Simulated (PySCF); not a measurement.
## A computed series [M(CO3)]+

Computed with PySCF 2.14.0, PBE0, def2-SVP on the ligands, density fitting, scalar-relativistic core potentials, no spin-orbit coupling, vacuum. Each member is relaxed from one template within its symmetry. Distances are means of the shortest metal–ligand contacts, charges and spins Mulliken's. lcecp potentials hold a fixed number of 4f electrons in the core, out of states, spins and gaps.

| metal | basis on the metal | point group | M–CO3 (Å) | charge on M (e) | strongest infrared band, degenerate modes summed (cm⁻¹) | unstable modes (below −25 cm⁻¹) |
| --- | --- | --- | --- | --- | --- | --- |
| La | lcecp-1-SVP with ECP46 | C2v | 2.126 | 1.58 | 2007 | 0 |
| Gd | lcecp-1-SVP with ECP53 | C2v | 2.028 | 1.49 | 2016 | 0 |
| Dy | lcecp-1-SVP with ECP55 | C2v | 2.005 | 1.47 | 2019 | 0 |
| Tm | lcecp-1-SVP with ECP58 | C2v | 1.973 | 1.46 | 2022 | 0 |
| Lu | lcecp-1-SVP with ECP60 | C2v | 1.959 | 1.42 | 2022 | 0 |

Question: What does the calculation give for Pm, lcecp-1-SVP with ECP50?

Answer: point group: C2v, M–CO3 (Å): 2.064, charge on M (e): 1.50, strongest infrared band, degenerate modes summed (cm⁻¹): 2013, unstable modes (below −25 cm⁻¹): 0.
```xyz
5

Pm    0.0000    0.0000   -0.4892
O     1.0986    0.0000    1.2580
O    -1.0986    0.0000    1.2580
C     0.0000    0.0000    2.0894
O     0.0000    0.0000    3.2632
```

From La to Lu the M–CO3 distance shrinks by 0.17 Å, the lanthanide contraction.

One start shape was tried for each, so a minimum needn't be the lowest isomer.

Cost: 3 of the runs behind this (PySCF; inputs of 5 atoms) needed 8.4 to 42 s of wall time each, on 2 threads of Arm Neoverse V1. The hosts were shared, so the times are rough.
